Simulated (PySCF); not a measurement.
Intended: C₂H₇BF₃N (SMILES CNC.FB(F)F), singlet, at a GFN2-xTB geometry, PySCF with CASSCF(10,9)/STO-3G.

Here is a job for PySCF.
```python
from pyscf import gto, scf, mcscf
import numpy

mol = gto.M(
    atom='''
B     0.63004475    0.44282758   -0.21278047
F     1.43794934   -0.23266228   -1.06867457
F     1.08944392    0.47943824    1.05953467
F     0.24104192    1.65187342   -0.69073032
C    -1.80434456    0.17742406    0.68024296
N    -0.79341449   -0.47269768   -0.15565269
C    -0.51982698   -1.84505420    0.27463429
H    -2.73806593   -0.38653108    0.67556371
H    -1.42073191    0.24284886    1.69692544
H    -1.97911211    1.18596568    0.31236931
H    -1.11247330   -0.48106863   -1.12433655
H    -1.42879456   -2.44798430    0.26213859
H    -0.11361772   -1.81520787    1.28418150
H     0.22558585   -2.28534040   -0.38380226
''',
    basis='sto-3g',
    verbose=4,
)

mf = scf.RHF(mol)
mf.kernel()
mc = mcscf.CASSCF(mf, 9, 10)
mc.fix_spin_(ss=0.0)
mc.max_cycle_macro = 1
mc.kernel()
occ = numpy.linalg.eigvalsh(mc.fcisolver.make_rdm1(mc.ci, mc.ncas, mc.nelecas))[::-1]
ss = mc.fcisolver.spin_square(mc.ci, mc.ncas, mc.nelecas)[0]
print('natural occupations', occ.round(4), ' <S^2>', round(ss, 4))
```

Output, abridged:

```
max_cycle_micro = 4
conv_tol = 1e-07
conv_tol_grad = None
orbital rotation max_stepsize = 0.02
orbital rotation threshold for CI restart = 0.01
augmented hessian ah_max_cycle = 30
augmented hessian ah_conv_tol = 1e-12
augmented hessian ah_linear dependence = 1e-14
augmented hessian ah_level shift = 1e-08
augmented hessian ah_start_tol = 2.5
augmented hessian ah_start_cycle = 3
augmented hessian ah_grad_trust_region = 3
kf_trust_region = 3
kf_interval = 4
ci_response_space = 4
ci_grad_trust_region = 3
with_dep4 0
natorb = False
canonicalization = True
sorting_mo_energy = False
ao2mo_level = 2
internal_rotation = False
******** <class 'pyscf.fci.addons.SpinPenaltyFCISolver'> ********
max. cycles = 50
conv_tol = 1e-08
davidson only = True
linear dependence = 1e-12
level shift = 0.001
max iter space = 12
nroots = 1
pspace_size = 400
spin = None
CASCI E = -451.293285581523  S^2 = 0.0000000
Set conv_tol_grad to 0.000316228
macro iter   1 ( 21 JK    4 micro), CASSCF E = -451.295905343719  dE = -2.61976220e-03  S^2 = 0.0000000
               |grad[o]|=0.00469  |grad[c]|=0.0285  |ddm|=0.0406  |maxRot[o]|=0.275
1-step CASSCF not converged,   1 macro ( 21 JK   4 micro) steps
CASSCF canonicalization
Density matrix diagonal elements [1.99957220e+00 1.99578391e+00 1.99999583e+00 1.99990881e+00
 1.99993682e+00 5.13430939e-04 4.75516231e-04 5.17341336e-04
 3.29613714e-03]
CASSCF energy = -451.295905343719
CASCI E = -451.295905343719  E(CI) = -21.4181114537255  S^2 = 0.0000000
natural occupations [2.0000e+00 2.0000e+00 1.9999e+00 1.9996e+00 1.9958e+00 4.0000e-03
 5.0000e-04 2.0000e-04 0.0000e+00]  <S^2> 0.0
```

Problem. Find the mistake and give the fix.

Solution. max_cycle_macro is too small. The run doesn't converge: `1-step CASSCF not converged,   1 macro ( 21 JK   4 micro) steps`. Mend: leave the default.
```diff
 mc.fix_spin_(ss=0.0)
-mc.max_cycle_macro = 1
 mc.kernel()
```
The mended run converges to -451.37299 Eh.
